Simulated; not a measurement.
Values are calculated unless marked as measured or tabulated.
Neutral hydrogen, 1 electrons, occupied as 1s1 (the NIST ground configuration). Level of theory: non-relativistic Kohn-Sham, LDA (Slater exchange, Perdew-Wang correlation), spin-polarised, spherical densities, point nucleus; open shells are filled with parallel spins first (a radial shooting solver on a logarithmic mesh with Libxc functionals).

Normalised radial functions P(r) = r R(r), r in bohr:

r         1s up
0.06348  0.1161
0.07391  0.1338
0.08604  0.1538
0.1002   0.1766
0.1166   0.2022
0.1357   0.2309
0.1593   0.2646
0.1855   0.3000
0.2159   0.3386
0.2513   0.3803
0.2926   0.4247
0.3406   0.4710
0.3965   0.5182
0.4653   0.5673
0.5417   0.6116
0.6307   0.6512
0.7342   0.6835
0.8547   0.7059
0.995    0.7153
1.158    0.7094
1.359    0.6845
1.583    0.6426
1.842    0.5837
2.145    0.5104
2.497    0.4271
2.907    0.3398
3.384    0.2551
3.971    0.1754
4.623    0.1136
5.382    0.0673
6.265    0.0361

1s up: eigenvalue -7.320 eV, 0 radial nodes, <r> = 1.58 bohr, 90 % of the charge inside 2.84 bohr.

The run behind this took 0.04 s of wall time on one thread (processor not recorded).
